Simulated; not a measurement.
Np II, 92 electrons, occupied as [Rn] 5f4 6d1 7s1.

Method: Dirac Kohn-Sham, PBE, spin-unpolarised, spherical densities, point nucleus; open shells fill j = l - 1/2 first; computed with a radial shooting solver on a logarithmic mesh with Libxc functionals.

Energy parts (hartree):
total: -28879.2594
kinetic: 35663.9191
electron-nucleus: -74784.3148
Hartree: 10729.4021
exchange-correlation: -488.2658

Orbitals (lengths in bohr, moments of r in powers of bohr; r(max) is where P^2 peaks; r(90%) holds 90 % of the orbital's charge):
| orbital | occ. | eigenvalue (hartree) | r(max) | <r> | r(90%) | small-component weight |
|---|---|---|---|---|---|---|
| 1s1/2 | 2 | -4371.130 | 0.007950 | 0.01342 | 0.0249 | 1.31e-01 |
| 2s1/2 | 2 | -819.8508 | 0.04771 | 0.05555 | 0.0880 | 3.09e-02 |
| 2p1/2 | 2 | -790.5802 | 0.03396 | 0.04493 | 0.0762 | 3.10e-02 |
| 2p3/2 | 4 | -642.0334 | 0.04303 | 0.05531 | 0.0899 | 2.61e-02 |
| 3s1/2 | 2 | -207.8549 | 0.1348 | 0.1447 | 0.214 | 1.06e-02 |
| 3p1/2 | 2 | -194.6035 | 0.1247 | 0.1359 | 0.206 | 1.06e-02 |
| 3p3/2 | 4 | -160.2760 | 0.1427 | 0.1546 | 0.232 | 9.13e-03 |
| 3d3/2 | 4 | -139.4864 | 0.1097 | 0.1332 | 0.207 | 9.02e-03 |
| 3d5/2 | 6 | -132.5689 | 0.1144 | 0.1387 | 0.214 | 8.66e-03 |
| 4s1/2 | 2 | -53.48603 | 0.2998 | 0.3143 | 0.450 | 3.87e-03 |
| 4p1/2 | 2 | -47.50620 | 0.2957 | 0.3126 | 0.453 | 3.77e-03 |
| 4p3/2 | 4 | -38.50774 | 0.3305 | 0.3493 | 0.505 | 3.21e-03 |
| 4d3/2 | 4 | -29.04358 | 0.3181 | 0.3456 | 0.512 | 3.00e-03 |
| 4d5/2 | 6 | -27.39542 | 0.3281 | 0.3566 | 0.527 | 2.86e-03 |
| 4f5/2 | 6 | -14.95287 | 0.2784 | 0.3448 | 0.534 | 2.52e-03 |
| 4f7/2 | 8 | -14.51936 | 0.2827 | 0.3502 | 0.542 | 2.47e-03 |
| 5s1/2 | 2 | -12.12386 | 0.6215 | 0.6534 | 0.922 | 1.26e-03 |
| 5p1/2 | 2 | -9.78766 | 0.6391 | 0.6791 | 0.966 | 1.16e-03 |
| 5p3/2 | 4 | -7.63145 | 0.7110 | 0.7583 | 1.08 | 9.66e-04 |
| 5d3/2 | 4 | -4.22300 | 0.7666 | 0.8470 | 1.23 | 7.71e-04 |
| 5d5/2 | 6 | -3.90254 | 0.7900 | 0.8750 | 1.27 | 7.28e-04 |
| 6s1/2 | 2 | -2.03967 | 1.321 | 1.441 | 2.05 | 3.06e-04 |
| 6p1/2 | 2 | -1.36306 | 1.441 | 1.611 | 2.32 | 2.43e-04 |
| 6p3/2 | 4 | -1.01225 | 1.637 | 1.852 | 2.68 | 1.84e-04 |
| 5f5/2 | 4 | -0.38341 | 1.012 | 1.390 | 2.26 | 3.25e-04 |
| 5f7/2 | 0 | -0.34820 | 1.033 | 1.436 | 2.35 | 3.09e-04 |
| 7s1/2 | 1 | -0.34420 | 3.284 | 3.719 | 5.36 | 4.51e-05 |
| 6d3/2 | 1 | -0.29905 | 2.252 | 2.854 | 4.39 | 7.48e-05 |
| 6d5/2 | 0 | -0.27675 | 2.364 | 3.004 | 4.62 | 6.70e-05 |

The highest occupied level is 6d3/2 at -8.138 eV. The configuration is held as typed, so some empty levels lie below it. For comparison, the ionisation energy in NIST's Atomic Spectra Database is 11.5 eV (semi-empirical). In exact Kohn-Sham theory the highest level is minus the ionisation energy, but local and semilocal functionals leave it too shallow, through self-interaction and a potential that decays too fast; potentials with the right tail come closer. The density falls to 0.001 e/bohr^3 at r = 4.73 bohr.

Beside tabulated values, note that spin-unpolarised runs miss the spin-polarisation part of the exchange energy of open shells.

Run time: the run behind this took 0.24 s (wall time) on one thread (processor not recorded).
